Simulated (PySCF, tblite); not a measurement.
Isomers of [C8H7N]+ (charge +1 and doublet state), one GFN2-xTB conformer each. Single-point energies are computed at B3LYP/pcH-1 (PySCF, gas phase, no added dispersion term), electronic only. GFN2-xTB treats the open shell by occupation alone, and not every SCF solution was tested for stability.

```tsv
SMILES	GFN2-xTB relative energy (kcal/mol)
N#CC[C+]1[CH][C@@H]2[C@@H]3[C@H]1[C@H]23	45.4
C#Cc1cccc([NH2+])c1	0.0
```

Conformers: `[N:1]#[C:2][CH2:3][C+:4]1[CH:5][C@@H:6]2[C@@H:7]3[C@H:8]1[C@H:9]23` (charge +1 and doublet state) with C2–C3–C4–C5 -123°; `[CH:1]#[C:2][c:3]1[cH:4][cH:5][cH:6][c:7]([NH2+:8])[cH:9]1` (charge +1 and doublet state) with C6–C7–N8–H 0° and 180°.

Problem. What does B3LYP/pcH-1 give for the same structures?

Solution. 
```
                                  SMILES  B3LYP/pcH-1 E (Eh)  B3LYP/pcH-1 (kcal/mol)  GFN2-xTB (kcal/mol)  point group
                     C#Cc1cccc([NH2+])c1          -363.50308                     0.0                  0.0           Cs
N#CC[C+]1[CH][C@@H]2[C@@H]3[C@H]1[C@H]23          -363.39528                    67.6                 45.4           C1
```

Both levels put the same isomer lowest. As drawn, the lower has an N–H bond, which the higher lacks; the higher has a three-membered ring, which the lower lacks.

Problem. What happens when harmonic zero-point energies from GFN2-xTB frequencies are added?

Solution. 
```
                                  SMILES  ZPE (kcal/mol)  electronic (kcal/mol)  with ZPE (kcal/mol)
                     C#Cc1cccc([NH2+])c1            75.7                    0.0                  0.0
N#CC[C+]1[CH][C@@H]2[C@@H]3[C@H]1[C@H]23            75.3                   67.6                 67.2
```

The zero-point energies span 0.4 kcal/mol. The order is unchanged.

Wall times with 16 atoms in the input: PySCF (2 runs), 76 s to 1.7 min each. They ran on one thread of Arm Neoverse V2. The hosts were shared with other jobs.
